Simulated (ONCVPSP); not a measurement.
## Cutoff test, Al, ONCV

aluminium, optimised norm-conserving Vanderbilt (ONCV), made with ONCVPSP 4.0.1 (PBE, scalar-relativistic). Core [Ne], reference 3s2 3p1. Waves: 3s: rc 1.70 bohr, ncon 3, nbas 7, qcut 3.3 1/bohr, 2 projectors, debl 1.1 Ha; 3p: rc 2.55 bohr, ncon 4, nbas 7, qcut 3.3 1/bohr, 1 projector. Local part: polynomial inside 1.65 bohr (lpopt 3, dvloc0 3 Ha). Core correction: none.

Problem. For each optimised wave give the share of its norm inside rc, the residual kinetic energy above qcut (Ha) and the cutoffs (Ha) for errors of 10, 1, 0.1 and 0.01 mHa per electron.

Solution.

| wave | norm inside rc | residual KE | 10 mHa | 1 mHa | 0.1 mHa | 0.01 mHa |
| --- | --- | --- | --- | --- | --- | --- |
| 3s | 0.197 | 9.1e-04 | 3.2 | 5.5 | 19.2 | 43.3 |
| s projector 2 | 0.184 | 4.4e-03 | 4.8 | 18.5 | 65.1 | not reached |
| 3p | 0.311 | 2.7e-05 | 1.3 | 2.0 | 3.0 | 10.3 |

The occupied waves need 5.5 Ha and 19 Ha for 1 and 0.1 mHa. The cutoffs count occupied waves only; projector 2 of the s channel, the hardest unoccupied one, needs 18 Ha at the loose tolerance.

Time and hardware: the ONCVPSP run behind this took 1.8 s of wall time on one thread (processor not recorded).
